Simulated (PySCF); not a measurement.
## Cost of excited-state runs on `S=Cc1ccco1`, C5H4OS

Atom-mapped SMILES (the numbers label the heavy atoms): `[S:1]=[CH:2][c:3]1[cH:4][cH:5][cH:6][o:7]1` (H(Xn): hydrogen on atom n).

PySCF with density fitting, on 1 thread of an Arm Neoverse V1, shared host. Command: `OMP_NUM_THREADS=1 python excited_run.py task.json out`

Task: How long does each of these runs take, and how much memory?
- first hyperpolarisability, CAM-B3LYP/def2-TZVPD; usual settings
- excited states, CAM-B3LYP/def2-TZVPD; Tamm-Dancoff; spin-orbit couplings; 6 states; 5 triplets; quadratic response for 4 states
- excited states, CAM-B3LYP/def2-TZVPD; two-photon moments; 8 states; quadratic response for 6 states; 0 triplets

Result: 
| run | level | basis functions | wall time | peak memory (GiB) |
| --- | --- | --- | --- | --- |
| first hyperpolarisability | CAM-B3LYP/def2-TZVPD | 307 | 57 s | 1.2 |
| excited states | CAM-B3LYP/def2-TZVPD | 307 | 70 s | 1.1 |
| excited states | CAM-B3LYP/def2-TZVPD | 307 | 82 s | 1.2 |

Times from a shared host are rough.
